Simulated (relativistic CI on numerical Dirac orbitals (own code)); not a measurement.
## Mt LVII: what numerical and physical settings do to a radial Dirac CI calculation

Reference input:

```
atom Mt  Z=109  charge=56  electrons=53
nucleus A=277  rms_radius_fm=6.0196
hamiltonian dirac-coulomb  breit=on  qed=on  c_scale=1
orbitals kli  potential=per-configuration
slater_scale 1
correlation none
mixing on
grid step=0.0125 r_max=2.6
scf mixing=0.4 start=green max_iterations=150 tolerance=2e-08 node_fill=0.05
configurations
  [Kr] 4d10 4f7
end
```

Computed lowest total energy -41615.41951 Ha, first excitation 216655.3 cm⁻¹, 10 SCF steps. Runs with settings changed; * marks those that are bad on purpose:

```
                                                Changed    Outcome  Lowest level   ΔE (Ha)  First excitation (cm⁻¹)  SCF steps                                                                                       Message
Breit term off, SCF tolerance 1e-10, iteration limit 20  converged   4f7 4D°_7/2       -70                 224664.2         12                                                                                              
                iteration limit 20, SCF tolerance 1e-05  converged   4f7 4D°_7/2  2.33e-06                 216655.2          8                                                                                              
                                     iteration limit 20  converged   4f7 4D°_7/2         0                 216655.3         10                                                                                              
                                        SCF mixing 0.05  converged   4f7 4D°_7/2  1.31e-08                 216655.3         12                                                                                              
                                       grid step 0.15 *  converged   4f7 4D°_7/2     0.405                 217583.4         10  orbitals of one symmetry overlap by 2.3e-04; an occupied orbital reaches the end of the grid
                          nuclear radius 6019.6198 fm *  converged   4f7 4D°_7/2     25400                 138141.2         10
```
